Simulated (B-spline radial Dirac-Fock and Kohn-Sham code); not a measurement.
**V: input and output of one calculation**

ΔSCF core binding energies without Breit or QED terms, calculated with an atomic code on a B-spline grid. Keys: rel is the Hamiltonian (dirac, or spin-free x2c and nr, where L3 and M5 stand for the whole 2p and 3d shells), method is hf or an exchange,correlation pair (spin-unpolarised, also for the hole states), nuc the nuclear model, radius_factor scales its radius, rmax is the box in bohr, h the logarithmic mesh step, order the B-spline order, points the quadrature points per cell, c_factor scales the speed of light, and damp, ndamp, maxit and tol steer the iteration. The run stops when the commutator error falls below 10·tol·max(1, Z/10), or the numerical noise floor, and the energy has settled to about 1e-8 Ha; the virial ratio is −V/T.

Input (task.json):

```json
{"items": [{"Z": 23, "q": 0, "cfg": [[1, 0, 2], [2, 0, 2], [2, 1, 6], [3, 0, 2], [3, 1, 6], [3, 2, 3], [4, 0, 2]], "A": 51, "rrms": 3.6002, "do": "settings", "holes": ["K", "L3", "M5"],
  "settings": [{"rel": "dirac", "method": "hf", "nuc": "fermi", "radius_factor": 1.0, "rmax": 45.0, "h": 0.3, "order": 8, "points": 10, "c_factor": 1.0, "maxit": 56, "damp": 0.5, "ndamp": 3, "tol": 1e-14}]}]}
```

Command: `python xray2_run.py task.json out`

Ground-state iterations:

```
iter   energy (Ha)        error
   1     -942.66071994  8.53e-01
   2     -946.05951608  2.96e-01
   3     -947.96669283  8.61e-02
   4     -948.16036386  3.87e-02
   5     -948.18337188  1.21e-02
   6     -948.18798531  4.05e-03
   7     -948.18864691  1.81e-03
   8     -948.18873723  3.23e-04
   9     -948.18874161  3.70e-05
  10     -948.18874171  5.37e-06
  11     -948.18874171  7.57e-07
  12     -948.18874171  7.13e-08
```

The ground state converged in 12 iterations, with total energy -948.18874 Ha, virial ratio 1.98862 and highest orbital energy -6.38 eV. ΔSCF binding energies: K (1s) 5484.3 eV, L3 (2p3/2) 526.3 eV. Holes are computed only in closed shells, and unreliable hole states are left out.

One setting is outside the advised range (tolerance below the noise), but here it does no visible harm: the result matches the run with default settings.
